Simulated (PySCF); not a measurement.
**Input and output**

[RaF3(H2O)]− (singlet). PySCF 2.14.0, RKS wB97X, Ra CRENBL with ECP78, F def2-SVP, O def2-SVP, H def2-SVP; non-relativistic Hamiltonian with scalar-relativistic core potentials where named; density fitting; no spin-orbit coupling. Purpose: level wB97X.

```python
mol = gto.M(atom='''
Ra     0.06419     0.11695     0.27808
F      1.61404     1.03533     1.88059
F     -2.43896    -0.16249     0.72137
F      0.91492    -1.50671    -1.26380
O     -2.18064     1.16145    -1.31748
H     -2.47833     0.62935    -0.48478
H     -2.26688     0.51741    -2.02822''',
    basis={'Ra': 'CRENBL', 'F': 'def2-SVP', 'O': 'def2-SVP', 'H': 'def2-SVP'},
    ecp={'Ra': 'CRENBL'},
    charge=-1, spin=0)
mf = dft.RKS(mol, xc='WB97X')
mf.grids.atom_grid = (75, 302)
mf = mf.density_fit()  # fitting sets: Ra AutoAux, F def2-universal-JKFIT, O def2-universal-JKFIT, H def2-universal-JKFIT
mf.conv_tol = 1e-08; mf.max_cycle = 55
mf.kernel(dm0)  # dm0: converged density of the relaxed state
mf.nuc_grad_method().kernel()
```

Run from Python with OMP_NUM_THREADS=2; the lines above give its settings. Where DIIS fails, smearing, a level shift and second-order steps follow.
It took 10 s on 2 threads of Intel(R) Xeon(R) Platinum 8488C (Sapphire Rapids) (shared host), from an already converged density.

**Question.** Where do the frontier levels lie, over both spins?

**Answer.** HOMO -5.41 eV, LUMO 3.90 eV. 

**Question.** What are the Mulliken charges and spins?

**Answer.** 
| atom | charge (e) | spin (e) |
| --- | --- | --- |
| Ra1 | 0.904 | 0.000 |
| F2 | -0.634 | 0.000 |
| F3 | -0.594 | 0.000 |
| F4 | -0.629 | 0.000 |
| O5 | -0.400 | 0.000 |
| H6 | 0.199 | 0.000 |
| H7 | 0.153 | 0.000 |

**Question.** What forces act on the atoms (eV/Å)?

**Answer.** 
```
Ra  -0.01  0.03  0.00
F    0.05  0.04  0.06
F   -0.05 -0.07  0.09
F    0.04 -0.07 -0.06
O   -0.02 -0.07  0.05
H   -0.01  0.11 -0.14
H    0.00  0.03  0.00
```
Forces carry noise of the integration grid, about 0.01 to 0.03 eV/Å.

The geometry was relaxed with PBE0 (Ra CRENBL with ECP78, F def2-SVP, O def2-SVP, H def2-SVP).
